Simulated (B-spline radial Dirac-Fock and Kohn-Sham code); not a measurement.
**Photoemission from Md at 1030 eV, detector at θ = 30°, φ = 0°**

System: the free mendelevium atom in the configuration [Rn] 5f13 7s2. Calculated with a B-spline atomic structure program, using Dirac-Hartree-Slater photoionisation with a Latter tail; cross sections with all multipoles, angular parameters from the dipole term and its interference with E2. Thresholds are orbital energies of the model. For linearly polarised light dσ/dΩ = σ/(4π) [1 + β P₂(cos θ) + (δ + γ cos²θ) sin θ cos φ], with θ from the polarisation vector and φ the angle between the beam and the projection of the electron momentum on the plane normal to the polarisation. The dipole factor is 1 + βP₂ and the non-dipole term is the rest of the bracket. Open shells are filled statistically over j.

Input of the calculation (task.json; shells as n, l, electrons):

```json
{"items": [{
  "Z": 101,
  "q": 0,
  "cfg": [[1, 0, 2], [2, 0, 2], [2, 1, 6], [3, 0, 2], [3, 1, 6], [3, 2, 10], [4, 0, 2], [4, 1, 6], [4, 2, 10], [4, 3, 14], [5, 0, 2], [5, 1, 6], [5, 2, 10], [5, 3, 13], [6, 0, 2], [6, 1, 6], [7, 0, 2]],
  "A": 258,
  "rrms": 5.8921,
  "do": "xps",
  "hv": [54.0, 60, 80, 134.0, 137.0, 160.0, 253.0, 300, 309.0, 341.0, 362.0, 400, 420.0, 652.0, 1030.0, 1500.0, 1530.0, 2000, 2340.0, 2400.0, 2950.0, 3580.0, 3820.0, 4970.0, 5414.7, 7330.0, 8047.8, 8190.0, 8290.0, 12000]
}]}
```

Command: `python xray2_run.py task.json out`

| subshell | threshold (eV) | σ (kb) | β | γ | δ | dipole factor | non-dipole term | dσ/dΩ (kb/sr) |
| --- | --- | --- | --- | --- | --- | --- | --- | --- |
| 4f5/2 | 626.5 | 1090 | 0.42 | -0.06 | -0.002 | 1.263 | -0.022 | 108 |
| 4f7/2 | 606.3 | 1430 | 0.47 | -0.06 | -0.001 | 1.292 | -0.023 | 144 |
| 5s | 463.8 | 17.8 | 0.96 | 0.59 | 0.011 | 1.598 | +0.225 | 2.59 |
| 5p1/2 | 383.6 | 12.2 | 0.33 | 0.39 | 0.052 | 1.204 | +0.174 | 1.34 |
| 5p3/2 | 277.5 | 67.3 | 0.72 | 0.30 | 0.041 | 1.452 | +0.134 | 8.49 |
| 5d3/2 | 159.1 | 67.6 | 0.45 | 0.24 | 0.044 | 1.284 | +0.112 | 7.50 |
| 5d5/2 | 143.3 | 107 | 0.93 | 0.27 | 0.024 | 1.584 | +0.112 | 14.4 |
| 5f5/2 | 12.28 | 90.2 | 0.87 | -0.03 | 0.010 | 1.541 | -0.006 | 11.0 |
| 5f7/2 | 9.91 | 114 | 0.91 | -0.04 | 0.012 | 1.569 | -0.008 | 14.1 |
| 6s | 66.32 | 4.38 | 1.16 | 0.61 | 0.006 | 1.723 | +0.233 | 0.682 |
| 6p1/2 | 41.96 | 2.61 | 0.68 | 0.61 | 0.008 | 1.428 | +0.232 | 0.345 |
| 6p3/2 | 25.45 | 10.4 | 0.90 | 0.34 | 0.019 | 1.565 | +0.136 | 1.40 |
| 7s | 5.70 | 0.330 | 1.18 | 0.61 | 0.005 | 1.740 | +0.232 | 0.0518 |
